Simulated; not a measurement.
`C[N]=[W](=[N]C)([O]C)[O]C` + H₂O → `C[N]=[W]([OH])(=[N]C)[O]C` + CH₃OH  (formal hydrolysis of a W–O bond)

Program: an electronic-structure code. Geometries: PBE0-D4/def2-TZVP. ΔE: electronic, gas phase. CCSD(T)/CBS is the MP2 limit (def2-TZVPP, def2-QZVPP) plus CCSD(T) − MP2 in def2-TZVPP, frozen cores. This one scheme is used for every species. Functionals use def2-TZVPP. Elements past krypton have def2 core potentials. For W outer-core shells are correlated without core-valence functions, which leaves a few kJ/mol of doubt a bond. One conformer a species, not always the lowest.

`C[N]=[W](=[N]C)([O]C)[O]C`:

Z-matrix (Å, degrees):
```
W
C 1 3.054
C 1 3.053 2 133.6
N 1 1.754 2 89.5 3 128.9
N 1 1.754 2 117.2 3 -118.4
O 1 1.894 2 18.8 3 -50.2
O 1 1.894 2 120.5 3 17.0
H 2 1.094 1 126.8 3 -2.5
H 2 1.095 1 113.9 3 137.1
H 2 1.095 1 86.8 3 -113.7
H 3 1.095 1 114.1 2 137.7
H 3 1.095 1 86.7 2 -113.2
H 3 1.094 1 126.6 2 -2.1
C 4 1.417 1 162.0 2 128.4
C 5 1.417 1 162.1 2 -90.8
H 14 1.096 4 111.9 1 -9.0
H 14 1.096 4 110.9 1 111.8
H 14 1.096 4 110.5 1 -129.1
H 15 1.096 5 111.9 1 -9.4
H 15 1.096 5 110.5 1 -129.5
H 15 1.096 5 110.9 1 111.4
```

H₂O:

Cartesian coordinates in Å:
```
O -0.185 0.230 -0.253
H -0.329 -0.707 -0.102
H 0.514 0.477 0.355
```

`C[N]=[W]([OH])(=[N]C)[O]C`:

```xyz
18

C     1.745   -2.034    1.153
N     1.433   -0.919    0.337
W     0.571    0.275   -0.613
O     1.376    0.386   -2.349
N    -1.103   -0.194   -0.834
C    -2.295   -0.959   -0.796
O     0.605    1.924    0.311
C    -0.363    2.821    0.782
H     2.075   -1.712    2.147
H     0.885   -2.701    1.279
H     2.559   -2.619    0.709
H     2.250    0.019   -2.493
H    -3.113   -0.376   -0.358
H    -2.601   -1.248   -1.808
H    -2.176   -1.872   -0.202
H    -1.348    2.612    0.352
H    -0.432    2.757    1.872
H    -0.069    3.840    0.512
```

CH₃OH:

Z-matrix (Å, degrees):
```
C
O 1 1.409
H 1 1.097 2 112.4
H 1 1.090 2 107.0 3 -118.5
H 1 1.097 2 112.4 3 123.0
H 2 0.959 1 108.5 3 -61.6
```

```json
{"level": "PBE-QIDH", "ΔE (kcal/mol)": "1.7"}
{"level": "r2SCANh", "ΔE (kcal/mol)": "1.0"}
```

**Question.** What does CCSD(T)/CBS give? (An estimate is asked.)

**Answer.** The calculation gave: +2.3 kcal/mol. The listed levels differ from it by -0.6, -1.3 kcal/mol.

Largest T1 diagnostic among the species: 0.018.

Leaving LDA and LC-ωPBE aside and taking each functional with its dispersion term where it has one, the values, not all of them listed here, spread over 1.2 kcal/mol, from ωB97X-V to BLYP-D4. LDA lies +1.0 kcal/mol from PBE without D4. In def2-TZVPP, CCSD(T) changes the Hartree–Fock value by +2.2 kcal/mol (the triples alone add +0.5 kcal/mol) and MP2 changes it by +2.8 kcal/mol. The D4 term adds +1.6 kcal/mol with B3LYP and +1.0 kcal/mol with PBE0; it sums over pairs of atoms, weighted by their polarisabilities, and B3LYP, whose exchange is more repulsive, gets the larger term.

B3LYP here is the variant with VWN-RPA as its local correlation; programs differ in this.

CCSD(T)/CBS has its own doubt, a few kJ/mol and more with outer-core shells, so smaller differences from it don't rank the levels.

Wall times of runs on species here (3 to 21 atoms): BLYP-D4/def2-TZVPP single point (4 runs), 0.2 to 12 s each on 2 to 4 threads, plus one NVIDIA H100 GPU for 2 of the runs; wB97X-V/def2-TZVPP single point (4 runs), 0.5 to 10 s each on 2 to 4 threads, plus one NVIDIA H100 GPU for 2 of the runs; LC-wPBE/def2-TZVPP single point (2 runs), 5.5 to 7.5 s each on one NVIDIA H100 GPU, with 4 threads; PBE0-D4/def2-TZVP vibrational analysis (2 runs), 0.8 to 29 s each on 2 threads; CCSD(T)/def2-TZVPP single point (4 runs), 0.3 to 78 s each on 2 to 4 threads, plus one NVIDIA H100 GPU for 2 of the runs; CCSD(T)/def2-QZVPP single point (2 runs), 1.4 to 87 s each on 2 threads. The processor was AMD EPYC 7R13 (where recorded). Some hosts and some GPUs were shared, and the program was a development build.
